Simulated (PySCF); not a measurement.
Compound: CH4BrClGaN.
Z-matrix (Å and degrees, PBE0-D3(BJ)/def2-SVP geometry), rows numbered from 1:
```
C 
N   1  1.4431
Ga  2  1.7936  1  126.31
Cl  3  2.1325  2  121.03  1   179.70
Br  3  2.2700  2  119.29  1    -0.50
H   1  1.1004  2  109.94  3     1.03
H   1  1.1046  2  112.30  3   120.13
H   1  1.1047  2  112.40  3  -118.13
H   2  1.0137  1  115.03  3   178.22
```

The closed-shell ground state was solved at several levels (PySCF, density fitting, gas phase). Relativistic effects, spin–orbit coupling among them, are left out although an element past zinc is present.

```tsv
level	basis functions	total energy (Eh)	HOMO (eV)	LUMO (eV)	gap (eV)	dipole (D)
PBE/pcSseg-2	297	-5053.7824	-6.03	-2.09	3.94	2.69
CAM-B3LYP/def2-SVPD	178	-5054.0589	-8.78	-0.47	8.31	2.64
```

Q: What might PBE0/pcSseg-1 (160 basis functions) give for the same quantities?

A: Total energy -5053.2881 Eh, HOMO -7.33 eV, LUMO -1.09 eV, gap 6.24 eV, dipole 2.82 D.

Q: Over all these levels, which gives the widest orbital gap and which the narrowest?

A: CAM-B3LYP/def2-SVPD (range-separated hybrid) has the widest, 8.31 eV, and PBE/pcSseg-2 (GGA) the narrowest, 3.94 eV. Functional and basis both differ between the two, so the spread mixes both effects.

Q: How far do the dipole and the HOMO energy spread over the levels?

A: The dipole runs from 2.64 to 2.82 D (mean 2.72 D) and the HOMO from -8.78 to -6.03 eV.

One conformer stands for the species.

Wall time of the runs with 9 atoms in the input: PBE0/pcSseg-1 NMR shielding, 31 s; PBE/pcSseg-2 NMR shielding, 2 min; TDDFT CAM-B3LYP/def2-SVPD, 3.1 min. They ran on one thread (processor not recorded). This isn't a like-for-like benchmark.
